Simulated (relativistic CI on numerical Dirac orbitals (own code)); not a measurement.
**Level scheme of Sg LXXXIII**

Method of calculation: Dirac-Coulomb-Breit CI, separate exchange-only KLI orbitals for each configuration, model QED (radiative potential, 1s self-energy scaled to tabulated hydrogen-like ionisation energies), unscaled Slater integrals (own radial code, finite nucleus).

Configurations in the expansion (outside the closed core [Ne]): 3s²3p⁶3d⁶, 3s²3p⁵3d⁷, 3s²3p⁴3d⁸, 3s3p⁶3d⁷, 3p⁶3d⁸, 3s3p⁵3d⁸, 3s²3p⁶3d⁵4s, 3s²3p⁶3d⁵4p, 3s²3p⁴3d⁷4s, 3s²3p⁶3d⁵4d, 3s²3p⁵3d⁶4s, 3s²3p⁶3d⁵4f, 3s²3p⁴3d⁷4p, 3s²3p⁶3d⁴4s², 3s²3p⁴3d⁷4d, 3s²3p⁵3d⁶4p, 3s3p⁵3d⁷4s, 3s²3p⁶3d⁴4s4p, 3s²3p⁶3d⁵5s, 3s²3p⁵3d⁵4s², 3s3p⁶3d⁶4s, 3s²3p⁶3d⁵5p, 3s²3p⁶3d⁵5f, 3p⁶3d⁷4s, 3s3p⁶3d⁶4p, 3p⁶3d⁷4p, 3s3p⁶3d⁵4s², 3s²3p⁶3d⁵6s, 3p⁶3d⁶4s². Levels of other configurations are missing.

The lowest level is 3s²3p⁶3d⁶ ³F4, with 43 % of that term; Hund's rules for 3s²3p⁶3d⁶ give ⁵D with J = 4, of which the calculation keeps J, while another term leads.

```tsv
No.	Configuration	Term	J	E (Ry)	%	Next component (%)	Landé g
1	3s²3p⁶3d⁶	³F	4	0.000	43	22 ⁵D	1.187
2	3s²3p⁶3d⁶	³P	2	1.073	35	23 ³D	1.197
3	3s²3p⁶3d⁶	³P	0	3.599	60	32 ¹S	
4	3s²3p⁶3d⁶	⁵D	4	27.260	47	23 ³H	1.170
5	3s²3p⁶3d⁶	⁵D	3	27.337	51	32 ³F	1.274
6	3s²3p⁶3d⁶	³H	6	27.929	62	38 ¹I	1.076
7	3s²3p⁶3d⁶	⁵D	1	27.991	38	32 ³P	1.173
8	3s²3p⁶3d⁶	³G	5	28.047	63	37 ³H	1.112
9	3s²3p⁶3d⁶	³F	2	29.095	46	29 ³P	0.999
10	3s²3p⁶3d⁶	³D	3	29.243	35	24 ¹F	1.058
11	3s²3p⁶3d⁶	³P	0	30.231	50	44 ¹S	
12	3s²3p⁶3d⁶	¹G	4	30.939	51	25 ³F	1.037
13	3s²3p⁶3d⁶	³F	3	31.200	60	35 ¹F	1.041
14	3s²3p⁶3d⁶	³P	1	31.256	77	19 ³D	1.286
15	3s²3p⁶3d⁶	¹D	2	31.299	33	26 ³P	1.100
16	3s²3p⁶3d⁶	⁵D	2	55.196	66	19 ³P	1.389
17	3s²3p⁶3d⁶	⁵D	0	55.490	68	29 ¹S	
18	3s²3p⁶3d⁶	³H	4	55.633	42	32 ³F	1.094
19	3s²3p⁶3d⁶	⁵D	3	56.046	40	18 ³G	1.189
20	3s²3p⁶3d⁶	³H	5	56.054	63	37 ³G	1.068
21	3s²3p⁶3d⁶	¹I	6	56.252	62	38 ³H	1.036
22	3s²3p⁶3d⁶	³F	3	57.066	42	34 ³G	0.979
23	3s²3p⁶3d⁶	³D	1	57.228	51	37 ³P	0.962
24	3s²3p⁶3d⁶	¹G	4	57.273	47	42 ³G	1.017
25	3s²3p⁶3d⁶	³F	2	57.601	35	30 ³P	1.034
26	3s²3p⁶3d⁶	³F	2	59.110	62	23 ³P	0.894
27	3s²3p⁶3d⁶	³F	4	59.668	63	32 ¹G	1.141
28	3s²3p⁶3d⁶	¹D	2	61.651	69	15 ³P	1.031
29	3s²3p⁶3d⁶	¹S	0	63.947	75	24 ³P	
30	3p⁵3d⁷(4F)	⁵G°	6	65.970	54	40 ³H°	1.220
31	3p⁵3d⁷(2G)	³G°	5	67.180	46	34 ⁵F°	1.200
32	3p⁵3d⁷(2D)	³P°	0	67.429	60	33 ¹S°	
33	3p⁵3d⁷(2P)	³D°	3	67.535	49	18 ³F°	1.210
34	3p⁵3d⁷(2P)	³P°	2	69.250	34	27 ¹D°	1.235
35	3p⁵3d⁷(2D)	³F°	4	69.311	56	21 ⁵D°	1.232
36	3p⁵3d⁷(2D)	³P°	2	70.689	34	23 ¹D°	1.197
37	3p⁵3d⁷(4F)	³F°	4	71.291	43	20 ⁵D°	1.181
38	3p⁵3d⁷(2D)	³D°	3	71.553	50	16 ¹F°	1.195
39	3p⁵3d⁷(2D)	³D°	3	72.843	40	19 ¹F°	1.217
40	3p⁵3d⁷(2P)	¹P°	1	73.040	30	25 ³D°	1.201
41	3p⁵3d⁷(2D)	³P°	1	74.599	33	28 ¹P°	1.132
42	3s²3p⁶3d⁶	³P	1	83.794	55	45 ⁵D	1.476
43	3s²3p⁶3d⁶	¹G	4	84.952	31	25 ³F	1.018
44	3s²3p⁶3d⁶	¹D	2	85.765	25	24 ³P	1.142
45	3s²3p⁶3d⁶	³F	3	86.057	35	22 ¹F	1.051
46	3p⁵3d⁷(4F)	⁵G°	5	94.040	57	16 ⁵F°	1.211
47	3p⁵3d⁷(4F)	⁵G°	6	94.410	36	34 ³H°	1.156
48	3p⁵3d⁷(4F)	⁵F°	4	95.126	30	22 ³G°	1.185
49	3p⁵3d⁷(4P)	⁵D°	3	95.695	21	18 ³F°	1.143
50	3p⁵3d⁷(4F)	³D°	2	95.715	37	21 ⁵D°	1.253
51	3p⁵3d⁷(2H)	³I°	7	95.953	100		1.116
52	3p⁵3d⁷(4P)	⁵D°	4	96.073	46	24 ³G°	1.262
53	3p⁵3d⁷(4P)	³P°	1	96.159	56	20 ⁵D°	1.503
54	3p⁵3d⁷(4P)	⁵S°	2	96.793	26	21 ³F°	1.288
55	3p⁵3d⁷(2F)	³F°	4	96.929	32	16 ³G°	1.166
56	3p⁵3d⁷(2H)	³H°	5	97.037	40	37 ³G°	1.120
57	3p⁵3d⁷(4P)	³D°	3	97.380	26	22 ⁵D°	1.334
58	3p⁵3d⁷(2D)	³D°	3	97.494	39	33 ³F°	1.105
59	3p⁵3d⁷(2F)	³G°	5	97.549	54	28 ¹H°	1.099
60	3p⁵3d⁷(2F)	¹G°	4	97.679	42	28 ³G°	1.072
61	3p⁵3d⁷(2H)	³H°	6	97.694	61	33 ¹I°	1.090
62	3p⁵3d⁷(2G)	³F°	2	98.491	42	19 ³D°	0.953
63	3p⁵3d⁷(4P)	³D°	1	98.713	52	21 ¹P°	0.752
64	3p⁵3d⁷(2D)	³D°	2	99.690	45	17 ³F°	1.059
65	3p⁵3d⁷(2D)	³P°	0	99.990	61	38 ⁵D°	
66	3p⁵3d⁷(2H)	³G°	3	100.036	28	19 ³D°	1.114
67	3s²3p⁵3d⁷	³D°	2	100.261	21	21 ³P°	1.297
68	3p⁵3d⁷(4F)	³F°	3	100.318	42	24 ³G°	1.100
69	3p⁵3d⁷(2H)	³G°	5	100.594	42	34 ¹H°	1.071
70	3p⁵3d⁷(2F)	³F°	4	100.695	48	23 ³G°	1.113
```

Energies count from the lowest computed level; ° marks odd parity. Percentages are summed over parent terms; the parents shown are those of the largest component, closed shells are left out there.

The mean weight of the leading LS term, summed over parents, in these 70 levels is 47 %, and that of the leading jj configuration (from the same eigenvectors) 100 %, so jj coupling describes them better and the LS labels are nominal.

At this charge energies of transitions that change n are usually good to better than 1 %, and those within a shell (Δn = 0) to a few per cent.

LS names give the leading component of a level, which can be under half, so a name can repeat, a term be missing and a line seem to break the LS rules.

Timing: the run behind this took 23 s of wall time on one thread (processor not recorded).
